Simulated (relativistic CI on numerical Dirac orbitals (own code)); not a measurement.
Level scheme of Bh LXXII

These numbers are calculated, not measured: Dirac-Coulomb-Breit CI, KLI orbitals optimised for each configuration, a model potential for QED, unscaled Slater integrals (own radial code, finite nucleus).

Configuration list (outside the closed core [Ar] 3d10): 4s2.4p6, 4s2.4p5.4d, 4s2.4p5.4f, 4s.4p6.4d, 4s.4p6.4f, 4s2.4p5.5s, 4p6.4d.4f, 4s2.4p5.5p, 4s2.4p5.5d, 4s.4p6.5s, 4s2.4p5.5f, 4s2.4p5.5g, 4s.4p6.5p, 4p6.4f.5s, 4s.4p6.5d, 4s2.4p5.6s, 4s.4p6.5f, 4s2.4p5.6p, 4s.4p6.5g, 4s2.4p5.6d, 4s2.4p5.6f, 4p6.4d2, 4p5.4d3, 4p5.4d2.4f, 4p5.4d2.5s, 4p5.4d2.5p, 4p6.4f2, 4p5.4d.4f2, 4p5.4f3, 4p5.4f2.5s, 4p5.4f2.5p, 4p6.4d.5s, 4p5.4d.4f.5s, 4p5.4d.5s2, 4p5.4d.5s.5p. Double excitations out of closed p, d and f shells are left out; levels of such configurations are missing from the list, as are those of other unlisted configurations, and high levels can miss mixing partners. These lack a partner that the ground configuration has and come out too high: 4s2.4p5.5d, 4s2.4p5.5f, 4s2.4p5.5g, 4s2.4p5.6s, 4s2.4p5.6p.

```tsv
No.	Configuration	Term	J	E (10³ cm⁻¹)	%	Next component (%)	Landé g	jj configuration (%)
1	4s2.4p6	1S	0	0.0	100			closed (100)
2	4s2.4p5.4d	3P°	0	2193.4	100			4p3/2^3 4d3/2 (100)
3	4s2.4p5.4d	3P°	1	2278.4	62	35 3D°	1.122	4p3/2^3 4d3/2 (99)
4	4s2.4p5.4d	3F°	3	2295.2	54	39 1F°	1.056	4p3/2^3 4d3/2 (100)
5	4s2.4p5.4d	3D°	2	2316.9	53	19 3F°	1.058	4p3/2^3 4d3/2 (100)
6	4s2.4p5.4d	3F°	4	3307.0	100		1.238	4p3/2^3 4d5/2 (100)
7	4s2.4p5.4d	1D°	2	3342.6	47	42 3P°	1.198	4p3/2^3 4d5/2 (100)
8	4s2.4p5.4d	3D°	3	3414.1	70	28 1F°	1.225	4p3/2^3 4d5/2 (100)
9	4s2.4p5.4d	1P°	1	3656.2	58	23 3P°	1.016	4p3/2^3 4d5/2 (98)
10	4s2.4p5.4f	3D	1	5944.8	100		0.489	4p3/2^3 4f5/2 (100)
11	4s2.4p5.4f	3G	4	6017.1	54	42 1G	1.025	4p3/2^3 4f5/2 (100)
12	4s2.4p5.4f	3D	2	6026.9	54	43 3F	0.937	4p3/2^3 4f5/2 (96)
13	4s2.4p5.4f	3F	3	6064.9	51	23 3G	0.989	4p3/2^3 4f5/2 (100)
14	4s2.4p5.4f	3G	5	6321.7	100		1.189	4p3/2^3 4f7/2 (100)
15	4s2.4p5.4f	1F	3	6367.3	44	41 3D	1.129	4p3/2^3 4f7/2 (100)
16	4s2.4p5.4f	3F	4	6415.9	71	25 1G	1.168	4p3/2^3 4f7/2 (100)
17	4s2.4p5.4f	1D	2	6420.7	63	24 3D	0.988	4p3/2^3 4f7/2 (96)
18	4s2.4p5.4d	3F°	2	7978.8	74	21 1D°	0.753	4p1/2 4p3/2^4 4d3/2 (100)
19	4s2.4p5.4d	3D°	1	8236.1	47	39 1P°	0.827	4p1/2 4p3/2^4 4d3/2 (100)
20	4s2.4p5.4d	3P°	2	9053.3	47	36 3D°	1.274	4p1/2 4p3/2^4 4d5/2 (100)
21	4s2.4p5.4d	3F°	3	9087.4	44	34 1F°	1.098	4p1/2 4p3/2^4 4d5/2 (100)
22	4s.4p6.4d	3D	1	9809.0	100		0.487	4s 4d3/2 (100)
23	4s.4p6.4d	3D	2	9858.5	66	33 1D	1.096	4s 4d3/2 (99)
24	4s.4p6.4d	3D	3	10851.0	99	1 4s2.4p5.4f 3F	1.318	4s 4d5/2 (99)
25	4s.4p6.4d	1D	2	10964.9	67	33 3D	1.044	4s 4d5/2 (99)
26	4s2.4p5.4f	3G	3	11719.0	73	19 1F	0.814	4p1/2 4p3/2^4 4f5/2 (100)
27	4s2.4p5.4f	3F	2	11816.4	44	34 1D	0.879	4p1/2 4p3/2^4 4f5/2 (99)
28	4s2.4p5.4f	3D	3	12076.3	53	30 3F	1.193	4p1/2 4p3/2^4 4f7/2 (99)
29	4s2.4p5.4f	3G	4	12082.1	41	34 1G	1.072	4p1/2 4p3/2^4 4f7/2 (100)
30	4s.4p6.4f	3F°	2	13538.7	100		0.656	4s 4f5/2 (100)
```

Energies count from the lowest computed level; ° marks odd parity. Filled j subshells are mostly left out of the jj labels.

The mean weight of the leading LS term, summed over parents, in these 30 levels is 68 %, and that of the leading jj configuration (from the same eigenvectors) 99 %, so jj coupling describes them better and the LS labels are nominal.

At this charge energies of transitions that change n are usually good to better than 1 %, and those within a shell (Δn = 0) to a few per cent.

LS names give the leading component of a level, which can be under half, so a name can repeat, a term be missing and a line seem to break the LS rules.

The calculation behind this needed 2.8 s of wall time on one thread of AMD EPYC 9R45 (Zen 5). The host was shared with other jobs.
